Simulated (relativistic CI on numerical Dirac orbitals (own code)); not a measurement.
# Rf⁴⁴⁺: sensitivity of the levels to the model

Base calculation: Dirac-Coulomb-Breit CI, KLI orbitals optimised for each configuration, model QED (radiative potential, 1s self-energy scaled to tabulated hydrogen-like ionisation energies), unscaled Slater integrals.

CI space (outside the closed core [Kr]): 4d10 4f14, 4d10 4f13 5s, 4d10 4f12 5s2, 4d10 4f13 5p, 4d10 4f12 5s 5p, 4d10 4f13 5d, 4d9 4f14 5s, 4d10 4f12 5p2, 4d10 4f12 5s 5d, 4d9 4f13 5s2, 4d10 4f13 5f, 4d10 4f12 5p 5d, 4d9 4f13 5s 5p, 4d9 4f14 5p, 4d10 4f13 6s, 4d10 4f13 5g. Levels of other configurations are missing.

Variants: (1) configuration mixing switched off. Shifts of the energy above 4d10 4f14 1S_0, in eV, for the lowest level and the first level of each name with at least 55 % of one term (blank where a level changes its place among those of its configuration and J or its character, or is not in the variant):

```csv
Level,Base,Δ(1)
4d10 4f14 1S_0,0.000,0.000
4d10 4f13 5s 3F°_4,311.682,+0.147
4d10 4f13 5s 3F°_2,336.216,+0.205
4d10 4f13 5p 3D_3,407.204,+0.215
4d10 4f13 5p 3G_3,431.951,-0.051
4d10 4f13 5p 3G_5,579.071,-0.052
4d10 4f13 5p 3F_4,583.061,-0.063
4d10 4f13 5p 3D_1,601.513,+0.488
4d10 4f12 5s2 3H_6,634.323,+1.573
4d10 4f12 5s2 3F_4,636.352,+1.587
4d10 4f12 5s2 3P_0,655.644,+1.756
4d10 4f12 5s2 3H_5,658.048,+1.562
4d10 4f12 5s2 3F_3,661.181,+1.601
4d10 4f12 5s2 3P_2,667.653,+1.683
4d10 4f12 5s2 1I_6,668.997,+1.662
4d10 4f12 5s2 3P_1,672.069,+1.740
4d10 4f12 5s2 3H_4,683.888,+1.559
4d10 4f12 5s2 1S_0,706.044,+1.751
4d10 4f13 5d 3P°_2,721.891,+0.976
4d10 4f12 5s 5p 3P°_0,740.970,+0.121
4d10 4f13 5d 3H°_4,749.035,-0.059
4d10 4f13 5d 3F°_2,750.271,+0.290
```

At this charge energies of transitions that change n are usually good to better than 1 %, and those within a shell (Δn = 0) to a few per cent.

Ionisation energy from the two ground configurations alone: base 2258.7 eV.

LS names give the leading component of a level, which can be under half, so a name can repeat, a term be missing and a line seem to break the LS rules.

Time and hardware: two timed runs behind this needed 1.1 s of wall time each, on one thread (processor not recorded).
